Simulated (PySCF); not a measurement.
Static response to an electric field

C4H7N3.
Atom-mapped SMILES: `[CH3:1][c:2]1[n:3][n:4][cH:5][n:6]1[CH3:7]` (hydrogens: H8, H9, H10 on C1; H11 on C5; H12, H13, H14 on C7)

Geometry (GFN2-xTB, normal-mode sample at 600 K, Å), atoms numbered from 1 in this order:
```xyz
14
C4H7N3 angstrom
C      1.7978   -0.4397   -0.2114
C      0.6932    0.5791   -0.1666
N      0.8136    1.7820   -0.4790
N     -0.4500    2.3411   -0.4658
C     -1.2825    1.3640   -0.0457
N     -0.6280    0.2041   -0.0347
C     -1.1254   -1.0631    0.3937
H      1.5717   -1.3793   -0.7312
H      2.7512   -0.0650   -0.8021
H      2.2083   -0.6334    0.8685
H     -2.3383    1.4011   -0.0061
H     -1.1503   -1.8956   -0.4422
H     -2.1555   -0.9277    0.9225
H     -0.4658   -1.2980    1.2595
```

Level: CAM-B3LYP/def2-SVPD (PySCF), static field, nuclei fixed, core orbitals frozen in the response. The polarisability tensor in these axes (au):

```
x   77.74 -2.13 -4.12
y   -2.13 75.29 -5.07
z   -4.12 -5.07 51.12
```

**Question.** What are the eigenvalues, a third of the trace, and Δα (Δα² = ½Σ(αi − αj)² over the three pairs)?

**Answer.** Principal values 49.39, 75.72 and 79.03 au; mean 68.05 au = 10.08 Å³ = 11.22 × 10⁻⁴⁰ C²·m²/J; Δα = 28.13 au (41 % of the mean).

**Question.** What is the dipole moment, and where does it point?

**Answer.** (-1.79, -5.71, 1.54) D, 6.18 D in size, pointing from the negative to the positive side. Measured along this direction, the outermost atoms are N4 at the negative end and H12 at the positive end.

**Question.** Along which axes do the principal values lie, and how far do the nuclei extend along each?

**Answer.** Largest value along (0.90, -0.44, -0.05), where the nuclei span 5.25 Å; middle along (0.41, 0.87, -0.25), 4.04 Å; least along (0.16, 0.20, 0.97), 2.05 Å. The response follows the extents in order.

**Question.** Find the Langevin capture rate constant for H3+ (3.023 u) meeting this molecule (97.064 u), k = 2.342 × 10⁻⁹ cm³/s × √(α in Å³ / reduced mass in u).

**Answer.** The reduced mass is 2.93 u, so k = 4.34 × 10⁻⁹ cm³/s. The formula leaves out the permanent dipole, which adds to the capture rate.

**Question.** How large is μ²/3kT at 273 K beside α?

**Answer.** In Gaussian units μ²/3kT = 337.74 Å³ against 10.08 Å³, a ratio of 33.49; the Debye molar polarisation (4π/3)N_A(α + μ²/3kT) is 877.4 cm³/mol, leaving out the vibrational part.

**Question.** What molar refraction does this α imply?

**Answer.** Lorentz–Lorenz: R = (4π/3)N_A α = 2.5225 cm³/(mol·Å³) × 10.08 Å³ = 25.4 cm³/mol, in the limit of long wavelengths.

This is a thermally displaced structure (GFN2-xTB, normal-mode sample at 600 K), isolated molecule.

Cost: the TDDFT CAM-B3LYP/def2-SVPD run behind this (14 atoms in its input) took 29 s on one thread of Intel Xeon Platinum 8488C, with a peak memory of 0.9 GiB. The host was shared with other jobs.
